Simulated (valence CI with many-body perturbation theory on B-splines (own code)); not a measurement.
**Level structure of Th25+**

Level of theory: valence CI with perturbative core correlation (CI+MBPT): five valence electrons over a frozen Dirac-Fock core [Kr] 4d10 4f14, a basis of 9 s, 9 p, 8 d, 6 f, 3 g, 1 h functions for each j, with the one-electron correlation potential Σ1, the two-electron term Σ2, the three-electron term Σ3, Breit, model QED; selected CI, second order for the rest, scaled by the run's own slope (own B-spline code, finite nucleus).

No measured spectrum was set against this ion. As an estimate, levels hold to about 250 cm⁻¹ or 0.2 % of their energy and the worst to 1 %, as in measured heavy ions of charge 2 to 7; those with d or f electrons hold less well. The list stops below the first excitations out of the core.

Levels 1 to 10 of 10, with energies above the lowest level, (5s^2 5p1/2^2 5p3/2) J=3/2. "Leading %" is the weight of the configuration and term that name the level; weights of strongly mixed levels are sums over their largest components and can fall short, so below about 35 % the name and the second component can differ from the true leading terms, or belong to a minority configuration. In the jj column 3d3/2^4 stands for four electrons in 3d with j = 3/2. Lifetimes count E1, E2, E3, M1 and M2 decay at the calculated energies, and are blank where another channel may lead or the interval is too uncertain; long ones can be off by a factor of two.

```tsv
No.	Configuration	Term	J	E (cm⁻¹)	Leading %	g	Lifetime	Leading jj
1	5s²5p³	²P°	3/2	0	47	1.364		5s^2 5p1/2^2 5p3/2 (99 %)
2	5s²5p³	⁴S°	3/2	440710	54	1.458	615 ns	5s^2 5p1/2 5p3/2^2 (99 %)
3	5s²5p³	²D°	5/2	466090	99	1.198	2.24 μs	5s^2 5p1/2 5p3/2^2 (99 %)
4	5s²5p³	²P°	1/2	498370	99	0.663	858 ns	5s^2 5p1/2 5p3/2^2 (99 %)
5	5s²5p²5d	²D	3/2	783430	38	0.792	87.0 ps	5s^2 5p1/2^2 5d3/2 (97 %)
6	5s²5p²5d	²D	5/2	883800	23	1.281	12.2 ps	5s^2 5p1/2^2 5d5/2 (76 %)
7	5s²5p³	²P°	3/2	944170	52	1.307	290 ns	5s^2 5p3/2^3 (98 %)
8	5s5p⁴	⁴P	5/2	955710	55	1.407	5.42 ps	5s 5p1/2^2 5p3/2^2 (74 %)
9	5s5p⁴	²S	1/2	1011500	58	2.105	6.15 ps	5s 5p1/2^2 5p3/2^2 (94 %)
10	5s5p⁴	²P	3/2	1019500	40	1.177	2.97 ps	5s 5p1/2^2 5p3/2^2 (90 %)
```

The ionisation energy to 5s²5p² ³P0 of the next ion comes out as 726.17 eV (NIST: 750 ± 40 eV (theoretical)). All 10 levels together are meant to be complete up to 1055000 cm⁻¹.

Timing: the run behind this needed 99 s on one thread of Arm Neoverse V2. The host was shared with other jobs, which can slow a run.
